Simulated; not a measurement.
Am29+, configuration [Kr] 4d10 4f14 5s2 5p4 (the NIST ground configuration). Method: non-relativistic Kohn-Sham, LDA (Slater exchange, Perdew-Wang correlation), spin-unpolarised, spherical densities, point nucleus; relativity is left out, which matters for an element this heavy; computed with a radial shooting solver on a logarithmic mesh with Libxc functionals.

Unscreened Slater integrals over Kohn-Sham orbitals (cm^-1).

integral,value
"F0(5p,5p)",294380
"F2(5p,5p)",158870
"F0(5p,5s)",297120
"G1(5p,5s)",205960
"F0(5p,4f)",362590
"F2(5p,4f)",114650
"G2(5p,4f)",32548
"G4(5p,4f)",31256
"F0(5p,4d)",359200
"F2(5p,4d)",119770
"G1(5p,4d)",33390
"G3(5p,4d)",34012
"F0(5s,5s)",299990
"F0(5s,4f)",367600
"G3(5s,4f)",32945
"F0(5s,4d)",364100
"G2(5s,4d)",35351
"F0(4f,4f)",620880
"F2(4f,4f)",325300
"F4(4f,4f)",211310
"F6(4f,4f)",154280
"F0(4f,4d)",594890
"F2(4f,4d)",296090
"F4(4f,4d)",191760
"G1(4f,4d)",312710
"G3(4f,4d)",211850
"G5(4f,4d)",154450
"F0(4d,4d)",580620
"F2(4d,4d)",297510
"F4(4d,4d)",201540

Derived for the open shells (J is the average intra-shell exchange parameter used in DFT+U). 5p: J = F2/5 = 31770 cm^-1.

The run behind this took 0.09 s of wall time on one thread (processor not recorded).
